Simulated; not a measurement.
Computed with an electronic-structure code on PBE0-D4/def2-TZVP structures; ΔE is electronic, products minus reactants. CCSD(T)/CBS is the MP2 limit (def2-TZVPP, def2-QZVPP) plus CCSD(T) − MP2 in def2-TZVPP, frozen cores. Functionals use def2-TZVPP. Elements past krypton have def2 core potentials. For Ga, Sb outer-core shells are correlated without core-valence functions, which leaves a few kJ/mol of doubt a bond. Scalar relativity is left out up to krypton. Each species was taken in one conformer, which may not be the lowest.

Consider the ligand exchange at a Ga–N bond: `CC[N](C)[GaH2]` + `[OH][SbH2]` → `[GaH2][O][SbH2]` + `CCNC`.

```csv
level,ΔE (kJ/mol)
r2SCAN-D4,-25.3
BHLYP-D4,-35.0
```

Problem. What does CCSD(T)/CBS give? (Estimate.)

Solution. Computed: -22.3 kJ/mol. The listed levels differ from it by -3.0, -12.7 kJ/mol.

Largest T1 diagnostic among the species: 0.016.

In def2-TZVPP, CCSD(T) changes the Hartree–Fock value by +28.2 kJ/mol (the triples alone add +3.4 kJ/mol) and MP2 changes it by +28.7 kJ/mol. Leaving LDA and LC-ωPBE aside and taking each functional with its dispersion term where it has one, the values, not all of them listed here, spread over 16.6 kJ/mol, from BHLYP-D4 to revPBE-D4. LDA lies +14.3 kJ/mol from PBE without D4. From PBE to PBE0 (25 % exact exchange), in def2-TZVPP and without D4, ΔE moves by −3.5 kJ/mol.

CCSD(T)/CBS has its own doubt, a few kJ/mol and more with outer-core shells, so smaller differences from it don't rank the levels.

Wall times of runs on species here (5 to 15 atoms): revPBE-D4/def2-TZVPP single point (4 runs), 1 to 2.1 s each; PBE0-D4/def2-TZVPP single point (4 runs), 1.1 to 3.8 s each; PBE0-D4/def2-TZVP relaxation (4 runs), 8.5 s to 2 min each; PBE0-D4/def2-TZVP vibrational analysis (4 runs), 27 s to 3.1 min each. They ran on 2 to 4 threads of various Arm Neoverse and Intel Xeon processors (where recorded). Some hosts were shared with other jobs. The program was a development build.
